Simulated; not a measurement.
Computed with an electronic-structure code on PBE0-D4/def2-TZVP structures; ΔE is electronic, products minus reactants. CCSD(T)/CBS adds triple-zeta CCSD(T) − MP2 to the extrapolated MP2 energy (def2 sets, frozen cores). DFT in def2-TZVPP. B3LYP here is the variant with VWN-RPA as its local correlation; programs differ in this. HSE06 is defined as in plane-wave codes. Elements past krypton have def2 core potentials. For I, Li outer-core shells are correlated without core-valence functions, which leaves a few kJ/mol of doubt a bond. Scalar relativity is left out up to krypton. Each species was taken in one conformer, which may not be the lowest.

Reaction (redistribution): `C[Si](C)(C)[O][Cu]` + `[Li][I]` → `[Cu][I]` + `[Li][O][Si](C)(C)C`

Problem. Is it downhill or uphill in electronic energy at CCSD(T)/CBS, and by how much? (Estimate.)

Solution. The calculation gave: Downhill: ΔE = -69.6 kJ/mol.

Problem. What do these levels give: HSE06-D4, CAM-B3LYP-D4, ωB97M-V, PBE-QIDH, revPBE, B3LYP, r2SCAN0, HSE06, BHLYP, RPA@PBE/def2-TZVPP, SCS-MP2/def2-TZVPP, CCSD/CBS(def2)? (An estimate is asked.)

Solution. Computed: HSE06-D4 -70.5, CAM-B3LYP-D4 -68.8, ωB97M-V -68.4, PBE-QIDH -67.5, revPBE -65.7, B3LYP -74.3, r2SCAN0 -69.2, HSE06 -72.4, BHLYP -78.6, RPA@PBE/def2-TZVPP -53.5, SCS-MP2/def2-TZVPP -60.3, CCSD/CBS(def2) -72.1 kJ/mol.

Largest T1 diagnostic among the species: 0.025, so the coupled-cluster value is less sure than usual.

From BLYP to BHLYP (50 % exact exchange), in def2-TZVPP and without D4, ΔE moves by −9.1 kJ/mol. The D4 term adds +3.1 kJ/mol with B3LYP and +1.9 kJ/mol with PBE0; it sums over pairs of atoms, weighted by their polarisabilities, and B3LYP, whose exchange is more repulsive, gets the larger term. Leaving LDA and LC-ωPBE aside and taking each functional with its dispersion term where it has one, the values, not all of them listed here, spread over 16.8 kJ/mol, from BHLYP-D4 to r2SCAN-D4.

Wall-clock times of runs on species here (2 to 15 atoms): LC-wPBE/def2-TZVPP single point (4 runs), 0.61 to 15 s each on 2 threads, plus one NVIDIA H100 GPU for 2 of the runs; PBE0-D4/def2-TZVP vibrational analysis (4 runs), 5.5 s to 3.7 min each on 2 threads, plus one NVIDIA H100 GPU for 2 of the runs. The processor was AMD EPYC 7R13. The hosts and some GPUs were shared, so the times are rough. The program was a development build.
